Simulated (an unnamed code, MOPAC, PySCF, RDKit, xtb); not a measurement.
Pair of molecules: H2 (SMILES [H][H]) (first 2 atoms) with C3H6O (SMILES CC(C)=O); geometry from B3LYP-D3(BJ)/def2-TZVP, rigid monomers moved along the line of their centres of mass till H2···O6 is 2.96 Å.
(charge 0, multiplicity 1):
```json
[
 {"atom": "H", "x (Å)": "-0.3482", "y (Å)": "-0.2317", "z (Å)": "-0.3703"},
 {"atom": "H", "x (Å)": "-0.2552", "y (Å)": "-0.4321", "z (Å)": "0.3424"},
 {"atom": "C", "x (Å)": "0.5392", "y (Å)": "-0.2334", "z (Å)": "5.5217"},
 {"atom": "C", "x (Å)": "0.3496", "y (Å)": "0.0657", "z (Å)": "4.0514"},
 {"atom": "C", "x (Å)": "0.4116", "y (Å)": "1.5215", "z (Å)": "3.6470"},
 {"atom": "O", "x (Å)": "0.1582", "y (Å)": "-0.8141", "z (Å)": "3.2438"},
 {"atom": "H", "x (Å)": "1.5306", "y (Å)": "0.0959", "z (Å)": "5.8437"},
 {"atom": "H", "x (Å)": "-0.1882", "y (Å)": "0.3216", "z (Å)": "6.1193"},
 {"atom": "H", "x (Å)": "0.4312", "y (Å)": "-1.2999", "z (Å)": "5.7034"},
 {"atom": "H", "x (Å)": "0.3135", "y (Å)": "1.6176", "z (Å)": "2.5686"},
 {"atom": "H", "x (Å)": "-0.3905", "y (Å)": "2.0778", "z (Å)": "4.1391"},
 {"atom": "H", "x (Å)": "1.3534", "y (Å)": "1.9674", "z (Å)": "3.9760"}
]
```

```tsv
level	interaction energy (meV)	cost
UFF	-13.0	-
GFN-FF	-12.4	-
AM1	-5.6	-
PM3	-3.5	-
PM6	-3.9	-
PM7	-7.7	-
GFN1-xTB	-21.4	-
GFN2-xTB	-23.2	-
HF/STO-3G (no counterpoise)	-8.7	-
HF/3-21G (no counterpoise)	-46.2	-
HF/6-31G*	-6.8	-
HF/6-31G* (no counterpoise)	-25.0	-
HF/aug-cc-pVDZ	-13.8	-
PBE/def2-TZVPPD	-27.8	×1
PBE-D3(BJ)/def2-TZVPPD	-39.2	×1
PBE-D4/def2-TZVPPD	-40.6	×1
BP86/6-31G* (no counterpoise)	-25.1	-
r2SCAN/def2-TZVPPD	-20.3	×1
r2SCAN-D3(BJ)/def2-TZVPPD	-26.1	×1
r2SCAN-D4/def2-TZVPPD	-25.8	×1
B3LYP/3-21G (no counterpoise)	-62.9	-
B3LYP/6-31G*	-9.5	-
B3LYP/6-31G* (no counterpoise)	-38.6	-
B3LYP/6-311+G** (no counterpoise)	-14.1	-
B3LYP/def2-TZVPPD	-13.1	×1
B3LYP-D3(BJ)/def2-TZVPPD	-29.0	×1
B3LYP-D4/def2-TZVPPD	-31.2	×1
PBE0/def2-TZVPPD	-25.6	×1
PBE0-D3(BJ)/def2-TZVPPD	-36.5	×1
PBE0-D4/def2-TZVPPD	-37.3	×1
M06-2X/6-31G* (no counterpoise)	-45.4	-
wB97X-V/def2-TZVPPD	-32.6	×3
wB97M-V/def2-TZVPPD	-29.3	×3
MP2/6-31G*	-11.7	-
MP2/6-31G* (no counterpoise)	-41.3	-
MP2/aug-cc-pVDZ	-25.9	-
SCS-MP2/aug-cc-pVDZ	-21.7	-
CCSD/aug-cc-pVDZ	-24.7	-
CCSD(T)/aug-cc-pVDZ	-26.9	×10
```

The rows run from -62.9 (B3LYP/3-21G (no counterpoise)) to -3.5 meV (PM3). In aug-cc-pVDZ the value moves HF -13.8, MP2 -25.9, CCSD -24.7, CCSD(T) -26.9, a shift of -13.1 from HF to CCSD(T). The dispersion term adds -11.4 in PBE-D3(BJ), -12.8 in PBE-D4, -5.8 in r2SCAN-D3(BJ). The 6 functionals in def2-TZVPPD without D3 or D4 span 19.5, from wB97X-V to B3LYP.

Monomers are frozen at their geometry in the pair; levels with a basis set take the counterpoise correction. Rows marked so take none. RDKit's UFF carries no charges.

Frozen-core correlation. Rows in 3-21G, 6-311+G**, 6-31G*, STO-3G carry no dispersion term and start afresh at each structure (6-31G* with six Cartesian d functions). MP2/6-31G* freezes PySCF's default core. The state that AM1, PM3, PM6, PM7 reach isn't checked; PM7 holds dispersion and hydrogen-bond terms.

Run with the unnamed code (Gaussian orbitals); MOPAC for AM1, PM3, PM6, PM7 (differences of heats of formation); PySCF for 3-21G rows, 6-311+G** rows, 6-31G* rows, STO-3G rows, the dispersion terms; RDKit for the force fields; xtb for the GFN methods.

Costs are rough ratios of core time to PBE/def2-TZVPPD (about 11 s over the structures, on one shared machine); a dash marks a level with no comparable run of its own.

The unnamed code is a first-principles code.
